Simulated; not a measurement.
Values are calculated unless marked as measured or tabulated.
All-electron atom: Ts in [Rn] 5f14 6d10 7s2 7p5 (a chosen configuration; the ground configuration is not known). Level of theory: scalar-relativistic Kohn-Sham, LDA (Slater exchange, VWN5 correlation), spin-unpolarised, spherical densities, point nucleus (a radial shooting solver on a logarithmic mesh with Libxc functionals).

Normalised radial functions P(r) = r R(r), r in bohr:

```
   r/bohr * 6p (the largest magnitude, 1.17, reaches the edge; | marks zero)
 0.000689                             *
 0.001114                             *
 0.001785                             *
 0.002885                             |*
 0.004625                             | *
 0.007475                             |  *
  0.01198                             |    *
  0.01937                             |     *
  0.03105                             |   *
  0.05018                          *  |
  0.08044                     *       |
     0.13                             |  *
   0.2084                             |         *
   0.3368                 *           |
     0.54                         *   |
   0.8727                             |                          *
    1.399                             |                *
    2.261                             | *
    3.625                             *
    5.858                             *
    9.391                             *
```

6p: eigenvalue -103.14 eV, 4 radial nodes at r = 0.0425, 0.120, 0.268, 0.567 bohr, <r> = 1.02 bohr, 90 % of the charge inside 1.45 bohr.

Cost: the run behind this took 0.16 s (wall time) on one thread (processor not recorded).
